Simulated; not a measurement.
Reactions of `B[CH2][SnH2][CH3]`.

Computed with an electronic-structure code on PBE0-D4/def2-TZVP structures; ΔE is electronic, products minus reactants. CCSD(T)/CBS is the MP2 limit (def2-TZVPP, def2-QZVPP) plus CCSD(T) − MP2 in def2-TZVPP, frozen cores. This one scheme is used for every species. DFT in def2-TZVPP. Elements past krypton have def2 core potentials. For Br, Sn outer-core shells are correlated without core-valence functions, which leaves a few kJ/mol of doubt a bond. Scalar relativity is left out up to krypton. Each species was taken in one conformer, which may not be the lowest.

```csv
reaction,CCSD(T)/CBS(def2) (kJ/mol)
`B[CH2][SnH2][CH3]` + HBr → `BBr` + `[CH3][SnH2][CH3]`,?
`B[CH2][SnH2][CH3]` + `N[SiH2]CO` → `BN[SiH2]CO` + `[CH3][SnH2][CH3]`,-95
`B[CH2][SnH2][CH3]` + `BNC` → `BCN(B)C` + `[CH3][SnH3]`,97
`B[CH2][SnH2][CH3]` + `C=CF` → `[CH3][SnH2]/[CH]=C\F` + `BC`,25
`B[CH2][SnH2][CH3]` + HCl → `[CH3][SnH2][Cl]` + `BC`,-79
`B[CH2][SnH2][CH3]` + `O[SiH3]` → `BCO[SiH3]` + `[CH3][SnH3]`,?
`B[CH2][SnH2][CH3]` + H–F → `[CH3][SnH2][CH2]F` + BH₃,165
`B[CH2][SnH2][CH3]` + `N[Si](O)(F)Cl` → `CO[Si](N)(F)Cl` + `B[CH2][SnH3]`,89
`B[CH2][SnH2][CH3]` + `B[SiH2]O` → `BO[SiH2]B` + `[CH3][SnH2][CH3]`,?
`B[CH2][SnH2][CH3]` + `C=C(O)[SiH3]` → `C=C([SiH3])OC` + `B[CH2][SnH3]`,66
```

Q: Fill in the missing values. (Estimate.)

A: the program gave: `B[CH2][SnH2][CH3]` + HBr → `BBr` + `[CH3][SnH2][CH3]`: -49.9 kJ/mol; `B[CH2][SnH2][CH3]` + `O[SiH3]` → `BCO[SiH3]` + `[CH3][SnH3]`: +126.1 kJ/mol; `B[CH2][SnH2][CH3]` + `B[SiH2]O` → `BO[SiH2]B` + `[CH3][SnH2][CH3]`: -102.0 kJ/mol.

Largest T1 diagnostic: 0.013, for `BO[SiH2]B`.

Wall-clock times of runs on species here (2 to 14 atoms): PBE0-D4/def2-TZVPP single point (26 runs), 0.15 to 9 s each; PBE0-D4/def2-TZVP relaxation (26 runs), 0.65 s to 2.1 min each; MP2/def2-QZVPP single point (20 runs), 4.3 to 54 s each; CCSD(T)/def2-TZVPP single point (26 runs), 0.25 s to 9.9 min each. They ran on 2 to 4 threads of various AMD EPYC, Arm Neoverse and Intel Xeon processors (where recorded). Some hosts were shared, and the program was a development build.
